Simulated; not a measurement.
Neutral einsteinium, 99 electrons, occupied as [Xe] 4f14 5d10 5f11 6s1 6p6 7s2 6d1 (not the ground configuration).

Method: Dirac Kohn-Sham, PBE, spin-unpolarised, spherical densities, finite nucleus; open shells are shared between the two j in proportion to 2j + 1; Fermi nuclear charge, rms radius 5.85 fm (estimated from 0.836 A^(1/3) + 0.57 fm); computed with a radial shooting solver on a logarithmic mesh with Libxc functionals.

Energy parts (hartree):
total: -33967.4479
kinetic: 43408.0169
electron-nucleus: -89352.5440
Hartree: 12526.8199
exchange-correlation: -549.7407

Orbitals (lengths in bohr, moments of r in powers of bohr; r(max) is where P^2 peaks):
| orbital | occ. | eigenvalue (hartree) | r(max) |
|---|---|---|---|
| 1s1/2 | 2 | -5093.163 | 0.007067 |
| 2s1/2 | 2 | -978.8897 | 0.04325 |
| 2p1/2 | 2 | -947.7703 | 0.03013 |
| 2p3/2 | 4 | -743.8460 | 0.04002 |
| 3s1/2 | 2 | -252.8430 | 0.1226 |
| 3p1/2 | 2 | -238.2961 | 0.1129 |
| 3p3/2 | 4 | -190.4129 | 0.1323 |
| 3d3/2 | 4 | -167.4341 | 0.1011 |
| 3d5/2 | 6 | -158.1611 | 0.1062 |
| 4s1/2 | 2 | -67.15842 | 0.2720 |
| 4p1/2 | 2 | -60.38555 | 0.2671 |
| 4p3/2 | 4 | -47.44788 | 0.3039 |
| 4d3/2 | 4 | -36.72197 | 0.2906 |
| 4d5/2 | 6 | -34.41176 | 0.3008 |
| 4f5/2 | 6 | -20.27854 | 0.2516 |
| 4f7/2 | 8 | -19.64111 | 0.2559 |
| 5s1/2 | 2 | -15.45214 | 0.5545 |
| 5p1/2 | 2 | -12.66761 | 0.5661 |
| 5p3/2 | 4 | -9.35114 | 0.6397 |
| 5d3/2 | 4 | -5.26650 | 0.6785 |
| 5d5/2 | 6 | -4.77433 | 0.7016 |
| 5f5/2 | 4.71429 | -0.34547 | 0.8375 |
| 5f7/2 | 6.28571 | -0.27758 | 0.8550 |
| 6s1/2 | 1 | -2.25549 | 1.163 |
| 6p1/2 | 2 | -1.42256 | 1.258 |
| 6p3/2 | 4 | -0.89766 | 1.470 |
| 6d3/2 | 0.4 | -0.07976 | 2.088 |
| 6d5/2 | 0.6 | -0.05718 | 2.254 |
| 7s1/2 | 2 | -0.17576 | 3.098 |
| 7p1/2 | 0 | -0.06134 | 4.019 |
| 7p3/2 | 0 | -0.03490 | 4.948 |

The highest occupied level is 6d5/2 at -1.556 eV. The configuration is held as typed, so some empty levels lie below it. Summed over all electrons, <r^2> = 94.00 bohr^2, which gives a Langevin (diamagnetic) susceptibility term of -74.4 x 10^-6 cm^3/mol.

Run time: the run behind this took 0.33 s on one thread (processor not recorded).
